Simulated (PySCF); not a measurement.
Magnetic shielding above rings: a mixed set.

NICS = −σ at a ghost point: NICS(0) at the centroid of the ring atoms, NICS(1) 1 Å to either side along the normal of their mean plane, zz for the tensor component along that normal. Level: GIAO PBE0/pcSseg-1 (PySCF, non-relativistic, gas phase) on the GFN2-xTB geometries, one conformer each. Atom numbers follow the mapped SMILES.

**Question.** Order these rings by mean NICS(1)zz, lowest (most negative) first (ppm).
A. ring C6–C7–C8 in `[CH3:1][O:2][CH2:3][P@@H:4](=[O:5])[CH:6]1[CH2:7][CH2:8]1`
B. ring N4–C5–C6–C7–C8 in `[CH3:1][O:2][SiH2:3][n:4]1[cH:5][cH:6][cH:7][cH:8]1`
C. ring N3–C4–C5–C6–Si7 in `[CH3:1][CH2:2][N:3]1[CH2:4][CH2:5][CH2:6][SiH2:7]1`
D. ring C2–C3–C4–C5–O8 in `[CH3:1][c:2]1[cH:3][cH:4][c:5]([NH:6][SiH3:7])[o:8]1`
E. ring Si2–C3–C4–C5–O8 in `[CH3:1][Si@@H:2]1[CH2:3][CH2:4][C@H:5]([C:6]#[N:7])[O:8]1`
F. ring C2–C5–C6–C7 in `[CH3:1][C:2]1([SiH2:3][NH2:4])[CH2:5][CH2:6][CH2:7]1`
G. ring N2–C3–C4–C5–C6 in `[CH3:1][n:2]1[cH:3][cH:4][cH:5][c:6]1[O:7][SiH3:8]`

**Answer.** B (-29.8), G (-26.0), A (-23.6), D (-20.2), E (-4.4), C (-2.2), F (3.8).

```
                 SMILES                                                    ring  NICS(0)  NICS(1)  NICS(1)zz  HOMA  rms pucker (Å)  ring atoms with four or more neighbours
        CO[SiH2]n1cccc1       5-membered ring with N; formal bonds all aromatic    -12.9    -11.0      -29.8  0.83            0.00                                        0
        Cn1cccc1O[SiH3]       5-membered ring with N; formal bonds all aromatic    -14.4    -10.2      -26.0  0.90            0.00                                        0
     COC[P@@H](=O)C1CC1          3-membered carbocycle; formal bonds all single    -44.2     -9.3      -23.6     –            0.00                                        3
      Cc1ccc(N[SiH3])o1       5-membered ring with O; formal bonds all aromatic    -10.8     -8.4      -20.2  0.30            0.00                                        0
C[Si@@H]1CC[C@H](C#N)O1  5-membered ring with O and Si; formal bonds all single     -6.3     -3.4       -4.4     –            0.16                                        4
         CCN1CCC[SiH2]1  5-membered ring with N and Si; formal bonds all single     -6.6     -3.5       -2.2     –            0.17                                        4
       CC1([SiH2]N)CCC1          4-membered carbocycle; formal bonds all single     -0.5     -0.4        3.8     –            0.09                                        4
```

NICS(0) gives another order. The isotropic NICS(1) gives another order. HOMA uses Krygowski's 1993 parameters; it is left out where a ring has a four-coordinate atom, a triple bond, no multiple bond or a kind of bond without parameters. NICS(1) and NICS(1)zz are means over the two faces.

Cost: 7 timed runs behind this (PBE0/pcSseg-1 NMR shielding; inputs of 17 to 20 atoms) needed 27 to 75 s of wall time each (median 33 s), on one thread of Arm Neoverse N1 or Arm Neoverse V1 (where recorded). Some machines were shared, so the times are rough.
